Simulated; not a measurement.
Program: an electronic-structure code. Geometries: PBE0-D4/def2-TZVP. ΔE: electronic, gas phase. CBS: MP2 limit from def2 TZ/QZ plus the TZ coupled-cluster correction, frozen cores. This one scheme is used for every species, atoms too. For atomizations the MP2-based limit and the directly extrapolated one differ by several kJ/mol either way, and by 10 to 25 for some Ge, Se and Sn compounds, so smaller differences from it don't rank the levels. Functionals use def2-TZVPP. B3LYP here is the variant with VWN-RPA as its local correlation; programs differ in this. No spin–orbit coupling; open shells (•) take unrestricted orbitals. Spin–orbit coupling would lower the free atoms: a little for C, S. Scalar relativity is left out up to krypton. One conformer a species, not always the lowest.

`C[S][Zn][CH3]` → 2 C• + 6 H• + S• + Zn (atom)  (atomization)

`C[S][Zn][CH3]`:

Cartesian coordinates in Å:
```
C -0.676 -0.856 -2.122
S 0.958 -0.158 -1.705
Zn 0.715 0.366 0.391
C 0.528 0.843 2.257
H -0.900 -1.743 -1.532
H -1.472 -0.122 -2.002
H -0.631 -1.145 -3.172
H 1.463 1.258 2.640
H -0.257 1.591 2.389
H 0.272 -0.034 2.857
```

| level | ΔE (kcal/mol) | difference from CCSD(T)/CBS |
| --- | --- | --- |
| PBE0-D4 | 792.7 | 3.5 |
| B3LYP-D4 | 784.7 | -4.5 |
| r2SCANh-D4 | 791.8 | 2.6 |
| r2SCAN0-D4 | 787.0 | -2.2 |
| revPBE | 770.6 | -18.6 |
| r2SCAN | 794.3 | 5.1 |
| B3LYP | 778.1 | -11.1 |
| BHLYP | 763.4 | -25.8 |
| MP2/def2-QZVPP | 791.0 | 1.8 |
| CCSD/CBS(def2) | 778.5 | -10.7 |
| CCSD(T)/CBS | 789.2 | 0 |

Largest T1 diagnostic among the species: 0.017.

The D4 term adds +6.6 kcal/mol with B3LYP and +3.4 kcal/mol with PBE0; it sums over pairs of atoms, weighted by their polarisabilities, and B3LYP, whose exchange is more repulsive, gets the larger term. From r2SCAN to r2SCAN0 (25 % exact exchange), in def2-TZVPP and without D4, ΔE moves by −8.5 kcal/mol: exact exchange takes away binding that semilocal exchange gives to molecules.

Wall-clock times of runs on species here (10 atoms): PBE0-D4/def2-TZVPP single point, 3.6 s; B3LYP-D4/def2-TZVPP single point, 5.5 s; r2SCAN0-D4/def2-TZVPP single point, 6 s; r2SCANh-D4/def2-TZVPP single point, 6 s; PBE0-D4/def2-TZVP relaxation, 19 s; PBE0-D4/def2-TZVP vibrational analysis, 2.2 min. They ran on 4 threads of Arm Neoverse V2. The hosts were shared, and the program was a development build.
